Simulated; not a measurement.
C$_{8}$H$_{11}$, charge +1, singlet, geometry from GFN2-xTB (a state made from the parent by changing its charge); MP2/3-21G run with an electronic-structure code.

The input:
Input:
```yaml
crystal:
  periodic: [false, false, false]
  atoms:
    - {symbol: C, position_ang: [-0.71344233, 1.27617621, 0.00342689]}
    - {symbol: C, position_ang: [0.50351216, 1.61987803, 0.09648157]}
    - {symbol: C, position_ang: [1.78267274, 0.81938246, -0.02449146]}
    - {symbol: C, position_ang: [1.58603790, -0.63833437, -0.43355591]}
    - {symbol: C, position_ang: [0.72722344, -1.38747957, 0.54609274]}
    - {symbol: C, position_ang: [-0.59858207, -1.42679592, 0.52955063]}
    - {symbol: C, position_ang: [-1.45343811, -0.76087946, -0.50319193]}
    - {symbol: C, position_ang: [-1.96923710, 0.68504544, -0.07082230]}
    - {symbol: H, position_ang: [0.68598264, 2.67122401, 0.31568371]}
    - {symbol: H, position_ang: [2.26867123, 0.87586435, 0.95317038]}
    - {symbol: H, position_ang: [2.42284070, 1.32851336, -0.74758960]}
    - {symbol: H, position_ang: [1.16279537, -0.68608200, -1.43868999]}
    - {symbol: H, position_ang: [2.57346982, -1.10016929, -0.47547407]}
    - {symbol: H, position_ang: [1.25442682, -1.91708495, 1.32523645]}
    - {symbol: H, position_ang: [-1.12652077, -1.97733575, 1.29367870]}
    - {symbol: H, position_ang: [-0.94361365, -0.69359030, -1.46511511]}
    - {symbol: H, position_ang: [-2.37906891, -1.32231078, -0.64652126]}
    - {symbol: H, position_ang: [-2.49331511, 0.62474616, 0.88351931]}
    - {symbol: H, position_ang: [-2.61414783, 1.07426825, -0.85883986]}
basis:
  gaussian:
    orbitals: 3-21G.json
total_charge: 1
magnetization: {spin_polarized: false}
correlation: {method: mp2}
```
The basis file holds 3-21G in the JSON format of the Basis Set Exchange.

It wrote (shortened):

```
Functional definition: HF
1257 factors; integrals over basis functions are off by at most 9.6e-4 eV
mean field evaluation 1: about -8356.9098 eV, gradient 3.7e1 eV
mean field evaluation 2: about -8357.7598 eV, gradient 3.7e1 eV
mean field evaluation 4: about -8361.6138 eV, gradient 4.1e0 eV
mean field evaluation 8: about -8361.6838 eV, gradient 4.7e-1 eV
mean field -8361.68632967 eV, -307.2863048607 hartree, gradient 2.8e-6 eV, S^2 0.000000; 0 other end points of the search recorded, 0 dependent functions left out; unrestricted orbitals would lower it
mean field evaluation 16: about -8360.7490 eV, gradient 1.7e0 eV
8 core orbitals not correlated
reference -8361.68632967 eV, -307.2863048607 hartree; 21, 21 occupied and 65, 65 virtual orbitals, 1257 factors
second order -18.89951643 eV of doubles, -0.00000000 eV of singles
Total energy: -8380.58584609 eV, -307.9808492788 hartree
```
